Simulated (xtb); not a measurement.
A geometry relaxed with GFN2-xTB run with xtb 6.7.1, charge 1, multiplicity 1:

```xyz
6

C      0.6120     0.1152    -0.0393
N     -0.6246    -0.1176     0.0401
H      1.3452    -0.6725     0.1213
H      0.9843     1.1110    -0.2710
H     -1.3267     0.6130    -0.1084
H     -0.9903    -1.0492     0.2572
```

Task: Write the SMILES and the bond lengths and angles.

Result: `C=[NH2+]`
Bond lengths (Å): C1–N2 1.261, C1–H3 1.088, C1–H4 1.088, N2–H5 1.024, N2–H6 1.024. Bond angles (°): N2–C1–H3 121.2, N2–C1–H4 121.2, H3–C1–H4 117.6, C1–N2–H5 122.1, C1–N2–H6 122.1, H5–N2–H6 115.8.
